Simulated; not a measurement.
Reactions of `B[SiH2]OCC`.

Computed with an electronic-structure code on PBE0-D4/def2-TZVP structures; ΔE is electronic, products minus reactants. CBS: MP2 limit from def2 TZ/QZ plus the TZ coupled-cluster correction, frozen cores. This one scheme is used for every species. Functionals use def2-TZVPP. B3LYP here is the variant with VWN-RPA as its local correlation; programs differ in this. For Ga, Ge outer-core shells are correlated without core-valence functions, which leaves a few kJ/mol of doubt a bond. Scalar relativity is left out up to krypton. One conformer a species, not always the lowest. Close contacts that the SMILES don't draw, and that count in the energies: H···Al 2.02 Å in `B[NH][Al]([F])[SH]`.

| reaction | ωB97M-V (eV) | MP2/CBS(def2) (eV) | B3LYP-D4 (eV) | ωB97X-V (eV) | CCSD(T)/CBS(def2) (eV) |
| --- | --- | --- | --- | --- | --- |
| `B[SiH2]OCC` + `O[SiH3]` → `B[SiH2][SiH2]O` + `CCO` | 0.88 | 0.93 | 0.85 | 0.85 | 0.85 |
| `B[SiH2]OCC` + `NB(O)Cl` → `BOB(N)Cl` + `CCO[SiH3]` | -1.55 | -1.59 | -1.56 | -1.50 | -1.52 |
| `B[SiH2]OCC` + `[NH2][Al]([F])[SH]` → `B[NH][Al]([F])[SH]` + `CCO[SiH3]` | -1.60 | -1.62 | -1.52 | -1.52 | -1.56 |
| `B[SiH2]OCC` + `CCCl` → `CCC(C)Cl` + `B[SiH2]O` | -0.53 | -0.66 | -0.46 | -0.49 | -0.58 |
| `B[SiH2]OCC` + `OCS` → `BSCO` + `CCO[SiH3]` | -1.47 | -1.54 | -1.47 | -1.41 | -1.45 |
| `B[SiH2]OCC` + `[OH][GaH2]` → `B[O][GaH2]` + `CCO[SiH3]` | -1.72 | -1.71 | -1.73 | -1.67 | -1.65 |
| `B[SiH2]OCC` + `O[BH][AlH2]` → `B[SiH2][B](O)[AlH2]` + `CCO` | 1.09 | 1.17 | 1.05 | 1.14 | 1.07 |
| `B[SiH2]OCC` + `[OH][Ge]([OH])([Cl])[Cl]` → `C[O][Ge]([OH])([Cl])[Cl]` + `B[SiH2]OC` | 0.65 | 0.71 | 0.59 | 0.62 | 0.67 |
| `B[SiH2]OCC` + `O[SiH](O)F` → `BO[SiH](O)F` + `CCO[SiH3]` | -1.66 | -1.69 | -1.67 | -1.61 | -1.62 |
| `B[SiH2]OCC` + `NCS` → `CCNCS` + `B[SiH2]O` | -0.24 | -0.31 | -0.20 | -0.23 | -0.26 |

Largest T1 diagnostic: 0.020, for `B[SiH2][B](O)[AlH2]`.

Wall times of runs on species here (5 to 14 atoms): PBE0-D4/def2-TZVPP single point (25 runs), 0.7 to 6.5 s each on 2 to 4 threads, plus one NVIDIA H100 GPU for one of the runs; PBE0-D4/def2-TZVP vibrational analysis (22 runs), 17 s to 3.8 min each on 2 to 4 threads. They ran on various AMD EPYC, Arm Neoverse and Intel Xeon processors (where recorded). Some hosts and some GPUs were shared, so the times are rough. The program was a development build.
